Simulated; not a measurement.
The input (input.yaml):

```yaml
crystal:
  lattice:
    - [0.0, 5.43, 5.43]
    - [5.43, 0.0, 5.43]
    - [5.43, 5.43, 0.0]
  atoms:
    - { symbol: Si, position: [0.0, 0.0, 0.0] }
    - { symbol: Si, position: [0.125, 0.125, 0.125] }
    - { symbol: Si, position: [0.0, 0.0, 0.5] }
    - { symbol: Si, position: [0.125, 0.125, 0.625] }
    - { symbol: Si, position: [0.0, 0.5, 0.0] }
    - { symbol: Si, position: [0.125, 0.625, 0.125] }
    - { symbol: Si, position: [0.0, 0.5, 0.5] }
    - { symbol: Si, position: [0.125, 0.625, 0.625] }
    - { symbol: Si, position: [0.5, 0.0, 0.0] }
    - { symbol: Si, position: [0.625, 0.125, 0.125] }
    - { symbol: Si, position: [0.5, 0.0, 0.5] }
    - { symbol: Si, position: [0.625, 0.125, 0.625] }
    - { symbol: Si, position: [0.5, 0.5, 0.0] }
    - { symbol: Si, position: [0.625, 0.625, 0.125] }
    - { symbol: Si, position: [0.5, 0.5, 0.5] }
    - { symbol: Si, position: [0.625, 0.625, 0.625] }
    - { symbol: Si, position: [0.80537311, 0.55634186, 0.8147022] }
basis:
  ecutwfc: 420.0
kpoints:
  mp_grid: { grid: [2, 2, 2] }
hamiltonian:
  xc: pbesol
  pseudopotentials: { kind: paw, paw: { folder: soft_1 } }
scf:
  occupations: { method: gaussian, width: 0.05 }
  lower_state_search: "off"
relax:
  f_tol: 0.03
  max_steps: 60
  adjacent_minimum: "off"
```

Command:

```bash
$ dft run input.yaml --threads 1 --pin off --max-ram 3072MiB --backend cpu --events-out ev --progress --plain --runs-dir out
```

Hardware: 1 thread of Arm Neoverse V1, on a shared host.

Q: Roughly how long does this run take, and how much memory?

A: 61 s, with a peak of 0.49 GiB, for 11 ionic steps.
